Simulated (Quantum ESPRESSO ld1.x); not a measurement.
Values are calculated unless marked as measured or tabulated.
Task: Coherent X-ray form factor from a spherical all-electron density. Level of theory: Dirac Kohn-Sham, LDA (Slater exchange, Perdew-Zunger correlation), spin-unpolarised, spherical densities, point nucleus (ld1.x of Quantum ESPRESSO 7.5).

| sin(theta)/lambda (1/angstrom) | f0 (electrons) |
|---|---|
| 0.05 | 96.792 |
| 0.1 | 93.607 |
| 0.15 | 89.297 |
| 0.2 | 84.522 |
| 0.25 | 79.672 |
| 0.3 | 74.990 |
| 0.4 | 66.623 |
| 0.5 | 59.737 |
| 0.6 | 54.084 |
| 0.8 | 45.328 |
| 1 | 38.813 |
| 1.25 | 32.565 |
| 1.5 | 27.537 |
| 2 | 20.039 |

The species is in the configuration that NIST lists as its ground one. Which atom or ion scatters so?

Result: The einsteinium ion Es+, [Rn] 5f11 7s1. Extrapolating in s^2 from the first two rows gives f0(0) = 97.9, near the electron count 98; among species with that count, the fall with angle is slower the higher Z, and the table is that of Z = 99; from so few rows the species is fixed only to a neighbour or two.

The run behind this took 1.4 s of wall time on one thread (processor not recorded).
